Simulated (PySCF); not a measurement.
A made-up structure of C2H3BS, singlet:

```xyz
7
angstrom
C -1.5926 -0.0338 -0.9123
C -0.6981 0.0647 -0.1072
B 0.4145 0.1892 0.9012
S 2.1119 -0.1459 0.5012
H -2.3850 -0.1196 -1.6198
H 0.2084 0.5217 2.0270
H -0.4909 -0.1492 0.9101
```

It is relaxed with PBE-D4/def2-SVP and then PBE0-D4/def2-TZVP (PySCF 2.14 with density fitting (its default auxiliary sets; JK sets also for MP2 and CCSD(T))). Atoms count as bonded within 1.22 times the sum of their covalent radii (H–H: 0.88 Å). The end point is not checked to be a true minimum.

Question: Does its bonding change? (Judge from chemistry; the calculation decides.)

Answer: Computed: Yes. Formed: H6–H7; broken: C2–H7, B3–H6, B3–H7.

Where it ends: The first stage lowers the energy by 4.58 eV in 34 steps. It ends as a complex of C₂HBS ([CH][C][B][S]) + H₂:
C1  (-1.499, -0.204, -1.239)
C2  (-0.422, 0.147, -0.822)
B3  (0.887, 0.574, -0.312)
S4  (2.319, 1.041, 0.243)
H5  (-2.450, -0.514, -1.607)
H6  (-0.523, -0.731, 2.669)
H7  (-0.755, -0.027, 2.759)
(Å)

Labels in which every atom is bracketed show which atoms are joined, not bond orders.

For scale, one of the runs: PBE0-D4/def2-TZVP relaxation, 148 basis functions, launched by `OMP_NUM_THREADS=2 python run.py`. Time: 42 s of wall clock on 2 CPU threads of an Intel Xeon Platinum 8375C; the host was shared. Peak host memory: 1.4 GiB.
